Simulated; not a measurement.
Reactions of C2H10AlBSi (`B[SiH2][CH2][AlH][CH3]`).

Gas-phase electronic energies from the program, PBE0-D4/def2-TZVP geometries. CCSD(T)/CBS adds triple-zeta CCSD(T) − MP2 to the extrapolated MP2 energy (def2 sets, frozen cores). This one scheme is used for every species. DFT in def2-TZVPP. For Se outer-core shells are correlated without core-valence functions, which leaves a few kJ/mol of doubt a bond. Scalar relativity is left out up to krypton. One conformer a species, not always the lowest. Close contacts that the SMILES don't draw, and that count in the energies: H···Al 1.94 Å in `B[Se][AlH][CH3]`; S···Al 2.56 Å in `[CH3][AlH][O]CS`.

| reaction | CCSD(T)/CBS(def2) (kcal/mol) |
| --- | --- |
| `B[SiH2][CH2][AlH][CH3]` + `FCS` → `[CH3][AlH][S]CF` + `B[SiH2]C` | -25.1 |
| `B[SiH2][CH2][AlH][CH3]` + H–F → `[CH3][AlH][CH2][SiH2]F` + BH₃ | -37.9 |
| `B[SiH2][CH2][AlH][CH3]` + CH₃NH₂ → `B[SiH2]CN` + `[CH3][AlH][CH3]` | 6.4 |
| `B[SiH2][CH2][AlH][CH3]` + `NBO` → `[CH3][AlH][O]BN` + `B[SiH2]C` | -31.7 |
| `B[SiH2][CH2][AlH][CH3]` + `O[SiH2]F` → `B[SiH2]O[SiH2]F` + `[CH3][AlH][CH3]` | ? |
| `B[SiH2][CH2][AlH][CH3]` + `B[SeH]` → `B[Se][AlH][CH3]` + `B[SiH2]C` | ? |
| `B[SiH2][CH2][AlH][CH3]` + `N[SiH2]F` → `B[SiH2]N[SiH2]F` + `[CH3][AlH][CH3]` | -8.2 |
| `B[SiH2][CH2][AlH][CH3]` + `[SiH3]S` → `[CH3][AlH][S][SiH3]` + `B[SiH2]C` | ? |
| `B[SiH2][CH2][AlH][CH3]` + `OCS` → `[CH3][AlH][O]CS` + `B[SiH2]C` | -36.8 |
| `B[SiH2][CH2][AlH][CH3]` → `B[CH2][AlH][CH3]` + `[SiH2]` | 42.7 |

(1) Fill in the missing values. (Best estimate.)

Largest T1 diagnostic: 0.014, for `[SiH2]`.

Results:

(1) Computed: `B[SiH2][CH2][AlH][CH3]` + `O[SiH2]F` → `B[SiH2]O[SiH2]F` + `[CH3][AlH][CH3]`: -21.6 kcal/mol; `B[SiH2][CH2][AlH][CH3]` + `B[SeH]` → `B[Se][AlH][CH3]` + `B[SiH2]C`: -28.2 kcal/mol; `B[SiH2][CH2][AlH][CH3]` + `[SiH3]S` → `[CH3][AlH][S][SiH3]` + `B[SiH2]C`: -28.4 kcal/mol.

Wall-clock times of runs on species here (2 to 15 atoms): PBE0-D4/def2-TZVPP single point (24 runs), 0.15 to 7.5 s each; PBE0-D4/def2-TZVP relaxation (24 runs), 0.76 s to 3.6 min each; PBE0-D4/def2-TZVP vibrational analysis (17 runs), 0.9 s to 3.7 min each; CCSD(T)/def2-TZVPP single point (24 runs), 0.25 s to 20 min each. They ran on 2 to 4 threads of various AMD EPYC, Arm Neoverse and Intel Xeon processors (where recorded). Some hosts were shared, and the program was a development build.
